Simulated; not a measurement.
Basis sets compared for (MeBe-mu-OMe)2 (C₄H₁₂Be₂O₂). The state is a singlet with charge 0. Geometry PBE-D4/def2-SVP. The program on 4 threads of Arm Neoverse V1 on a shared host; times are rough, and most runs start from earlier orbitals.

```csv
atom,x (Å),y (Å),z (Å)
Be1,-0.017,1.135,0.175
Be2,0.003,-1.140,-0.164
C3,-0.014,2.824,0.389
C4,1.124,-0.328,2.258
C5,0.080,-2.820,-0.425
C6,-1.194,0.322,-2.219
O7,0.500,-0.144,1.004
O8,-0.528,0.140,-0.986
H9,0.484,3.354,-0.455
H10,-1.044,3.245,0.439
H11,0.504,3.158,1.315
H12,1.866,-1.152,2.203
H13,1.647,0.601,2.565
H14,0.376,-0.584,3.041
H15,1.107,-3.143,-0.716
H16,-0.594,-3.179,-1.233
H17,-0.171,-3.411,0.484
H18,-2.292,0.197,-2.100
H19,-0.837,-0.418,-2.964
H20,-1.000,1.342,-2.610
```

Another isomer (singlet) lies 0.59 eV lower at PBE0-D4/def2-TZVP; other spin states weren't run for this one.

Binding counts from free atoms (Be singlet, C triplet, O triplet, H doublet) in the same basis, without a counterpoise term.

```
           level  functions  energy (Eh)  HOMO (eV)  LUMO (eV)  binding per atom (eV)  wall time
 PBE-D4/def2-SVP        162    -339.0517      -6.06      -0.09                   4.10        2 s
PBE0-D4/def2-SVP        162    -339.1014      -7.47       0.65                   4.04      2.7 s
```

(1) Estimate the rows for PBE-D4/def2-TZVP (with forces), PBE0-D4/def2-TZVP.

## Answers

(1) 
```json
{"level": "PBE-D4/def2-TZVP (with forces)", "functions": "296", "energy (Eh)": "-339.4388", "HOMO (eV)": "-6.15", "LUMO (eV)": "-0.59", "binding per atom (eV)": "4.06", "wall time": "4.8 s"}
{"level": "PBE0-D4/def2-TZVP", "functions": "296", "energy (Eh)": "-339.4818", "HOMO (eV)": "-7.51", "LUMO (eV)": "0.04", "binding per atom (eV)": "4.00", "wall time": "6.5 s"}
```
